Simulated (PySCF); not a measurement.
## Computed properties of Al(H)2(F)(OMe2) (C₂H₈AlFO), SMILES COC.[F][AlH2] (of its parts, which are bonded in the computed structure), neutral, multiplicity 1

Al(H)2(F)(OMe2) (C₂H₈AlFO), SMILES COC.[F][AlH2] (of its parts, which are bonded in the computed structure), neutral, multiplicity 1. The structure is a stationary point at ωB97X-D3(BJ)/def2-SVP. The structure was generated by enumeration; whether it is a known compound was not checked. The values are those of a single conformer. All values are computed for the isolated molecule unless a solvent is named; none is compared with measurement here.

**Structure.** All 33 harmonic modes at ωB97X-D3(BJ)/def2-SVP (PySCF) are real, so it is a minimum.

**Vibrations.** The strongest infrared lines (harmonic, unscaled, degenerate partners summed) lie at 738 cm⁻¹ (382 km/mol, H 80 %, F 12 %), 1914 cm⁻¹ (313 km/mol, H 96 %), 831 cm⁻¹ (272 km/mol, H 46 %, Al 32 %, F 22 %). The softest mode is at 50 cm⁻¹ and the zero-point energy is 62.7 kcal/mol.

**Electronic structure.** M06-2X/def2-TZVP (PySCF) places the frontier levels at -8.73 and 0.93 eV, a gap of 9.66 eV, and gives a dipole moment of 5.56 D and a mean polarisability of 55.7 bohr³. PBE/def2-TZVP (PySCF) at the same geometry gives -6.23 and -0.53 eV, so its gap is 3.96 eV narrower. An orbital gap is neither the optical nor the fundamental gap.

**Excitations.** TDDFT-CAM-B3LYP/def2-SVPD (PySCF) has S1 at 6.84 eV (181 nm, f = 0.006, weak); the most intense of the 10 singlets computed lies at 8.92 eV (f = 0.26). T1 (TDA) is at 6.35 eV. TDDFT-PBE/def2-SVPD (PySCF) puts S1 at 5.69 eV. No vertical singlet excitation falls in the visible range (under 3.1 eV).

**NMR.** GIAO shifts at PBE0/pcSseg-1 (PySCF) (non-relativistic, atoms alike by connectivity averaged): ¹³C at 62.2 ppm against TMS; ¹H from 4.0 to 4.2 ppm against TMS; ¹⁹F at -201.7 ppm against CFCl3.
